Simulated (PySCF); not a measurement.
Highest harmonic wavenumber (cm⁻¹) of eight silicon and germanium compounds: PBE-D3(BJ) beside PBE0-D3(BJ), computed with PySCF for isolated molecules in the bases named; differences from unrounded values. The eight are the first of their class met in an unordered collection, after screening for sound electronic states; none was chosen by its value. Each level has its own optimised geometry.

```json
[
 {"molecule": "C₅H₁₂Si, SMILES CCC/C=C\\[SiH3]", "basis": "def2-SVP", "PBE0-D3(BJ)": "3173", "PBE-D3(BJ)": "3080", "difference": "-93"},
 {"molecule": "C2H11NSi3, SMILES [SiH2]1CN([C@@H]1[SiH3])[SiH3]", "basis": "def2-SVP", "PBE0-D3(BJ)": "3094", "PBE-D3(BJ)": "2998", "difference": "-95"},
 {"molecule": "C2H10O2Si2, SMILES C([SiH2]O)C[SiH2]O", "basis": "def2-SVP", "PBE0-D3(BJ)": "3943", "PBE-D3(BJ)": "3772", "difference": "-171"},
 {"molecule": "C₂H₈N₂Si₂, SMILES N[Si@@H]1C=N[C@H]1[SiH3]", "basis": "def2-SVP", "PBE0-D3(BJ)": "3742", "PBE-D3(BJ)": "3616", "difference": "-127"},
 {"molecule": "ClFH3NOSi, SMILES N[Si@@](O)(F)Cl", "basis": "def2-SVP", "PBE0-D3(BJ)": "3921", "PBE-D3(BJ)": "3750", "difference": "-171"},
 {"molecule": "B(Me)2(SiH3) (C2H9BSi), SMILES CB(C)[SiH3]", "basis": "def2-SVP", "PBE0-D3(BJ)": "3159", "PBE-D3(BJ)": "3068", "difference": "-91"},
 {"molecule": "BrH3SeSi, SMILES [SiH3][Se]Br", "basis": "def2-SVP", "PBE0-D3(BJ)": "2261", "PBE-D3(BJ)": "2188", "difference": "-73"},
 {"molecule": "C₃H₉NSi₂, SMILES [SiH2]1[SiH2]C(C)=NC1", "basis": "def2-SVP", "PBE0-D3(BJ)": "3171", "PBE-D3(BJ)": "3078", "difference": "-93"}
]
```

PBE-D3(BJ) lies below PBE0-D3(BJ) in 8 and above it in 0 of the eight; the mean signed difference is -114 and the largest -171 cm⁻¹.
